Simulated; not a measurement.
Reactions of C2H8ClNOSi (`CO[Si](C)(N)Cl`).

Computed with an electronic-structure code on PBE0-D4/def2-TZVP structures; ΔE is electronic, products minus reactants. CBS: MP2 limit from def2 TZ/QZ plus the TZ coupled-cluster correction, frozen cores. This one scheme is used for every species. Double bonds are as drawn, so ΔE can hold a change between cis and trans. Functionals use def2-TZVPP. B3LYP here is the variant with VWN-RPA as its local correlation; programs differ in this. Elements past krypton have def2 core potentials. For Hf outer-core shells are correlated without core-valence functions, which leaves a few kJ/mol of doubt a bond. Each species was taken in one conformer, which may not be the lowest. Close contacts that the SMILES don't draw, and that count in the energies: H···Hf 2.70 Å in `C[S][Hf]([F])([F])[F]`.

| reaction | CCSD(T)/CBS(def2) (kcal/mol) |
| --- | --- |
| `CO[Si](C)(N)Cl` + `[OH][AlH][OH]` → `CO[SiH](C)Cl` + `[NH2][Al]([OH])[OH]` | -3.5 |
| `CO[Si](C)(N)Cl` + `FC1(F)CO1` → `C[Si](N)(F)Cl` + `COC1(F)CO1` | -15.4 |
| `CO[Si](C)(N)Cl` + `SB(Cl)Cl` → `CSB(Cl)Cl` + `C[Si](N)(O)Cl` | -12.7 |
| `CO[Si](C)(N)Cl` + `[F][Hf]([F])([F])[SH]` → `C[S][Hf]([F])([F])[F]` + `CO[SiH](N)Cl` | ? |
| `CO[Si](C)(N)Cl` + `CC(C)[Si]O` → `CO[Si](C)(N)O` + `CC(C)[Si]Cl` | ? |
| `CO[Si](C)(N)Cl` + `OBS` → `C[Si](N)(O)Cl` + `COBS` | -1.1 |
| `CO[Si](C)(N)Cl` + `O/C=C/[SiH3]` → `CO[SiH](C)N` + `O/C=C/[SiH2]Cl` | 6.1 |
| `CO[Si](C)(N)Cl` + `C=CC(=C)[SiH3]` → `C=C[Si](N)(Cl)OC` + `C=C(C)[SiH3]` | 7.1 |

Fill in the missing values. (Estimate.)

The program gave: `CO[Si](C)(N)Cl` + `[F][Hf]([F])([F])[SH]` → `C[S][Hf]([F])([F])[F]` + `CO[SiH](N)Cl`: +17.3 kcal/mol; `CO[Si](C)(N)Cl` + `CC(C)[Si]O` → `CO[Si](C)(N)O` + `CC(C)[Si]Cl`: 0.0 kcal/mol.

Largest T1 diagnostic: 0.016, for `[F][Hf]([F])([F])[SH]`.

Wall times of runs on species here (5 to 15 atoms): PBE0-D4/def2-TZVPP single point (24 runs), 0.45 to 7 s each on 2 to 4 threads, plus one NVIDIA H100 GPU for 4 of the runs; PBE0-D4/def2-TZVP vibrational analysis (16 runs), 11 s to 3.4 min each on 2 to 4 threads. They ran on various AMD EPYC, Arm Neoverse and Intel Xeon processors (where recorded). Some hosts and some GPUs were shared, so the times are rough. The program was a development build.
